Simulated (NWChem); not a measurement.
System: C₂H₃NO₂Si; SMILES C1=N[Si@H](C=O)O1

```xyz
9

O      0.0489     2.6746     0.0344
C     -0.0869     1.5873     0.5356
Si     0.0499    -0.0091    -0.5242
N      1.1531    -1.2450     0.1113
C      0.0629    -1.8643     0.3923
O     -1.0865    -1.2288     0.0191
H     -0.2747     1.4784     1.6388
H      0.0000     0.2961    -1.9737
H     -0.0507    -2.8353     0.9008
```
Atoms are numbered in this order, from 1.

All runs: NWChem. Medium grid unless said otherwise, to which SCAN and Minnesota functionals are sensitive. Structure relaxed at the PBE0/def2-SVP level. Hybrids' shares of exact exchange are those that their runs print; pure functionals count as 0. The functionals differ in more than this share.

```csv
row,share of exact exchange,highest occupied level (eV)
PBE/def2-SVP,0.00,-5.93
r2SCAN/def2-SVP,0.00,-6.29
B3LYP/def2-SVP,0.20,withheld
PW6B95/def2-SVP,0.28,-7.62
Hartree-Fock/def2-SVP,1.00,-11.27
```

Task: Fit a straight line of the last column on the one before it, predict the withheld value, and compare with the run.

Result: 
1. Means of the 4 shown rows: x = 0.320, y = -7.777. Slope Σ(x − x̄)(y − ȳ)/Σ(x − x̄)² = -3.448/0.6688 = -5.156; intercept -6.128.
2. The shown rows scatter about the line by 0.130 (root mean square); the largest residual is +0.20, at PBE/def2-SVP.
3. At x = 0.20 (B3LYP/def2-SVP; inside the shown range) the line gives -7.16.
4. The run gives -7.22, -0.06 from the line, 0.5 times the scatter.
